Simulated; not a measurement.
Starting geometry of a relaxation: [neopentasilane]+, multiplicity 4.

```xyz
17

Si    -0.3990    -0.8656    -2.1395
Si     0.0097    -0.0008     0.0146
Si    -0.0143     2.3540    -0.0998
Si    -1.6571    -0.7606     1.5095
Si     2.0723    -0.7326     0.7603
H     -1.6809    -0.4535    -2.6601
H     -0.4085    -2.3421    -2.1651
H      0.5995    -0.4365    -3.1059
H      0.2297     2.9653     1.1955
H     -1.3030     2.8799    -0.5767
H      1.0193     2.8427    -1.0130
H     -3.0110    -0.2962     1.0659
H     -1.7426    -2.1867     1.6060
H     -1.4970    -0.2007     2.8233
H      2.2018    -2.1766     0.8356
H      3.1982    -0.3520    -0.1306
H      2.3829    -0.2381     2.0797
```
Charge +1, spin multiplicity 4.

Describe the outcome of relaxing it with PBE0/def2-TZVP, unrestricted as run.

After 94 energy evaluations the energy has fallen by 87.7 kcal/mol and it ends as a complex of H9Si4 + H3Si (closest contact Si2···H12 2.0 Å, total charge +1). Against the intended bonding: No longer counted as bonds: Si2–Si4 (2.36 → 3.51 Å). The end point (C1): minimum.

Final geometry:
```xyz
17

Si    -1.3178    -0.3176    -1.7732
Si    -0.2755     0.4972     0.1881
Si     1.1006     2.3528    -0.8930
Si    -1.7259    -2.0812     2.0843
Si     1.8390    -0.0966     1.1577
H     -2.7354    -0.5662    -1.4263
H     -0.6008    -1.5644    -2.1386
H     -1.1682     0.7308    -2.8101
H      1.9817     2.8856     0.1676
H     -0.0251     3.2408    -1.2662
H      1.8071     1.7266    -2.0302
H     -1.1393    -0.9000     1.2605
H     -1.1328    -3.3115     1.5065
H     -3.1973    -1.9479     1.9705
H      1.6943    -1.5432     1.4598
H      2.9175     0.1545     0.1729
H      1.9777     0.7403     2.3693
```

At this level the state lies 68.4 kcal/mol above the end found at multiplicity 2. At the end point <S²> = 3.76. Which piece holds the charge and spin is not read from the run. Bonds are judged by distance (1.2 times the sum of covalent radii, 1.32 for bridging hydrogen, 1.5 where pieces are held stiffly; atoms across a flat four-ring of two O, N, S or halogen bridges, and doubly bridged s-block atoms, are not joined).
